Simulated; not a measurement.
Reactions of `FC([SiH3])CBr`.

Program: an electronic-structure code. Geometries: PBE0-D4/def2-TZVP. ΔE: electronic, gas phase. CBS: MP2 limit from def2 TZ/QZ plus the TZ coupled-cluster correction, frozen cores. This one scheme is used for every species. DFT in def2-TZVPP. B3LYP here is the variant with VWN-RPA as its local correlation; programs differ in this. For Br outer-core shells are correlated without core-valence functions, which leaves a few kJ/mol of doubt a bond. Scalar relativity is left out up to krypton. Each species was taken in one conformer, which may not be the lowest.

| reaction | CCSD(T)/CBS(def2) (kJ/mol) |
| --- | --- |
| `FC([SiH3])CBr` + `[CH3][AlH2]` → `[CH3][AlH][CH2]Br` + `FC[SiH3]` | -30 |
| `FC([SiH3])CBr` + H₂S → `FC([SiH3])S` + `CBr` | 10 |
| `FC([SiH3])CBr` + HCl → `FC([SiH3])Cl` + `CBr` | ? |
| `FC([SiH3])CBr` + H–F → `FC(F)CBr` + SiH₄ | 26 |
| `FC([SiH3])CBr` + trifluoromethane → `FC(F)(F)CBr` + `FC[SiH3]` | 3 |

(1) Fill in the missing values. (Estimate.)

Largest T1 diagnostic: 0.012, for `FC([SiH3])S`.

## Answers

(1) The program gave: `FC([SiH3])CBr` + HCl → `FC([SiH3])Cl` + `CBr`: +28.9 kJ/mol.

Wall-clock times of runs on species here (2 to 11 atoms): PBE0-D4/def2-TZVPP single point (14 runs), 0.15 to 6.5 s each; PBE0-D4/def2-TZVP vibrational analysis (12 runs), 1.2 s to 3 min each. They ran on 2 to 4 threads of various AMD EPYC, Arm Neoverse and Intel Xeon processors (where recorded). Some hosts were shared, and the program was a development build.
